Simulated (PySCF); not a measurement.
C$_{4}$H$_{12}$Al$_{2}$Br$_{2}$, singlet, at a GFN2-xTB geometry (such geometries of metal compounds can be far from the true shape). Base run: DF-M06L/6-31G* run with PySCF.

The PySCF input:
```python
from pyscf import gto, scf, dft

mol = gto.M(
    atom='''
Al    1.738227   -0.031193   -0.009162
Al   -1.739287    0.031253    0.015821
Br    0.031813    1.793025   -0.004860
C     2.378609   -0.040054    1.866934
H     2.966159   -0.933929    2.106024
H     1.563816   -0.006614    2.604895
H     3.025311    0.815650    2.092495
C     2.372051   -0.047350   -1.887159
H     2.957178   -0.943540   -2.123766
H     3.019131    0.806091   -2.119689
H     1.554293   -0.016584   -2.621917
Br   -0.032151   -1.792889   -0.005045
C    -2.350495    0.036280    1.901714
H    -2.973214   -0.833216    2.141937
H    -2.954423    0.917417    2.146776
H    -1.522839    0.025192    2.625985
C    -2.398007    0.050558   -1.853635
H    -3.060462   -0.793603   -2.076221
H    -1.589814    0.006023   -2.598272
H    -2.972507    0.954964   -2.085260
''',
    basis='6-31g*',
    charge=0,
    spin=0,
    verbose=5,
)

mf = dft.RKS(mol)
mf.xc = 'm06l'
mf = mf.density_fit(auxbasis='def2-universal-jkfit')
mf.kernel()
mf.analyze()
```

Each row names what was changed in the base input (with any setting that the change needs).

```csv
change,ΔE vs base (mEh),grid points,electrons on the grid,outcome
base,0.000,253376,132.00000,converged
grids.prune = dft.gen_grid.treutler_prune,-0.127,226640,131.99999,converged
"grids.atom_grid = (75, 302)",-0.222,287976,131.99992,converged
"grids.atom_grid = (150, 974)",-,-,-,cut at the time limit
grids.level = 7,0.069,1293320,132.00000,converged
"grids.atom_grid = (30, 110)",-210.9,49200,131.99956,converged
grids.level = 5,0.059,629960,132.00001,converged
"grids.atom_grid = (50, 194)",-4.720,131072,132.00024,converged
grids.radi_method = delley,-2.204,268880,132.00000,converged
```
